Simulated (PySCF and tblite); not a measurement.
Results of a calculation; reference values are marked as such.
System: C3H8AsBF2, numbered as in [BH2:1][AsH:2][CH2:3][CH2:4][CH:5]([F:6])[F:7].

Two runs for the pyramidal inversion at As2 on the same GFN2-xTB geometries. The first, PBE0/pcSseg-1 + D3(BJ), gave a barrier of 5.5 kcal/mol. The second was started with:

```json
{"job": {"kind": "nmr", "xc": "PBE0", "basis": "STO-3G", "pop": false}, "charge": 0, "multiplicity": 1}
```

```
coarse grid: 58432 points
cycle   1  E = -2548.8792227236  dE = -2.002e+00  |g| = 7.316e-01  |ddm| = 4.646e+00
cycle   2  E = -2548.8487236165  dE =  3.050e-02  |g| = 8.084e-01  |ddm| = 2.368e+00
cycle   3  E = -2549.0849395201  dE = -2.362e-01  |g| = 1.155e-01  |ddm| = 1.409e+00
cycle   4  E = -2549.0906083590  dE = -5.669e-03  |g| = 3.108e-02  |ddm| = 2.699e-01
cycle   5  E = -2549.0909689170  dE = -3.606e-04  |g| = 7.634e-03  |ddm| = 6.097e-02
cycle   6  E = -2549.0909899040  dE = -2.099e-05  |g| = 1.180e-03  |ddm| = 1.358e-02
cycle   7  E = -2549.0909904572  dE = -5.532e-07  |g| = 4.292e-04  |ddm| = 2.677e-03
final grid: 124096 points
cycle   8  E = -2549.0911032674  dE = -9.910e-09  |g| = 4.420e-04  |ddm| = 1.327e-03
cycle   9  E = -2549.0911032629  dE =  4.532e-09  |g| = 4.607e-04  |ddm| = 1.294e-03
cycle  10  E = -2549.0911033329  dE = -7.006e-08  |g| = 1.924e-05  |ddm| = 6.581e-04
cycle  11  E = -2549.0911033331  dE = -1.210e-10  |g| = 2.506e-06  |ddm| = 2.928e-05
converged SCF energy = -2549.0911033331
```

**Question.** What is wrong with the second run, and what did it give?

**Answer.** Its fault: minimal basis. It ran through; the barrier from its energies is 3.8 kcal/mol, off by -1.8.

Timing: of two timed runs behind this (inputs of 15 atoms), the shorter took 74 s of wall time and the longer 85 s, on one thread of Arm Neoverse V2. The hosts were shared, so the times are rough.
